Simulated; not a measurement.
Species: Br. Configuration: [Ar] 3d9.5 4s2 4p5 4d0.5 (fractional occupations, a model configuration). All-electron calculation, Dirac Kohn-Sham, PW91, spin-unpolarised, spherical densities, finite nucleus; open shells fill j = l - 1/2 first; Fermi nuclear charge, rms radius 4.1629 fm. Program: a radial shooting solver on a logarithmic mesh with Libxc functionals.

Radial electron density D(r) = 4 pi r^2 rho(r):

r (bohr)  D(r) (e/bohr)
0.005329          8.298
0.006303          10.73
0.007456          13.69
0.00875           17.05
0.01035           21.10
0.01215           25.37
0.01437           30.10
0.01686           34.54
0.01995           38.69
0.02341           41.71
0.02769           43.44
0.03276           43.40
0.03844           41.83
0.04547           39.20
0.05336           36.82
0.06312           35.82
0.07408           37.29
0.08763           41.45
0.1028            46.63
0.1216            50.84
0.1439            51.13
0.1689            46.72
0.1998            38.76
0.2344            31.49
0.2773            27.89
0.3254            29.23
0.3849            33.00
0.4517            34.76
0.5344            31.85
0.6321            24.68
0.7418            16.76
0.8775            10.25
1.03              6.854
1.218             5.550
1.429             5.145
1.691             4.548
1.984             3.558
2.347             2.333
2.777             1.280
3.259            0.6093
3.855            0.2369
4.524           0.08750
5.351           0.03456
6.28            0.02222
7.428           0.02339
8.717           0.02841
10.31           0.03411
12.2            0.03792
14.32           0.03650
16.93           0.02496
19.87           0.01370
23.51          0.006206
27.59          0.002250
32.63         0.0003855

D(r) has 4 maxima, at r = 0.0300, 0.134, 0.448, 12.9 bohr, and minima at 0.0621, 0.284, 6.64 bohr, inside which lie 2.07, 10.97, 34.56 electrons.

The calculation behind this took 0.22 s (wall time) on one thread (processor not recorded).
